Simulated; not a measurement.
`[CH3][GeH]([NH2])[F]` + CH₃SH → `C[S][GeH]([NH2])[F]` + CH₄  (ligand exchange at a Ge–C bond)

Program: an electronic-structure code. Geometries: PBE0-D4/def2-TZVP. ΔE: electronic, gas phase. CBS: MP2 limit from def2 TZ/QZ plus the TZ coupled-cluster correction, frozen cores. This one scheme is used for every species. DFT in def2-TZVPP. B3LYP here is the variant with VWN-RPA as its local correlation; programs differ in this. For Ge outer-core shells are correlated without core-valence functions, which leaves a few kJ/mol of doubt a bond. Scalar relativity is left out up to krypton. One conformer a species, not always the lowest.

```tsv
level	ΔE (kcal/mol)	difference from CCSD(T)/CBS
PBE-D4	-14.8	-1.6
r2SCAN-D4	-14.9	-1.7
B3LYP-D4	-14.6	-1.4
ωB97X-V	-13.2	0.0
ωB97M-V	-13.4	-0.2
B2PLYP	-13.3	-0.1
r2SCAN	-14.6	-1.4
B3LYP	-12.9	0.3
HF/def2-TZVPP	-12.4	0.8
MP2/def2-TZVPP	-13.7	-0.5
SCS-MP2/def2-TZVPP	-13.1	0.1
CCSD(T)/def2-TZVPP	-12.9	0.3
HF/def2-QZVPP	-12.2	1.0
MP2/def2-QZVPP	-13.9	-0.7
MP2/CBS(def2)	-14.1	-0.9
CCSD/CBS(def2)	-12.6	0.6
CCSD(T)/CBS	-13.2	0
```

Largest T1 diagnostic among the species: 0.011.

The D4 term adds −1.7 kcal/mol with B3LYP and −1.0 kcal/mol with PBE0; it sums over pairs of atoms, weighted by their polarisabilities, and B3LYP, whose exchange is more repulsive, gets the larger term.

CCSD(T)/CBS has its own doubt, a few kJ/mol and more with outer-core shells, so smaller differences from it don't rank the levels.

Wall-clock times of runs on species here (5 to 11 atoms): B97M-V/def2-TZVPP single point (3 runs), 0.9 to 7.5 s each on 2 to 4 threads; MP2/def2-QZVPP single point (2 runs), 3.6 to 24 s each on 2 to 4 threads, plus one NVIDIA H100 GPU for one of the runs. They ran on various AMD EPYC, Arm Neoverse and Intel Xeon processors (where recorded). Some hosts and some GPUs were shared with other jobs. The program was a development build.
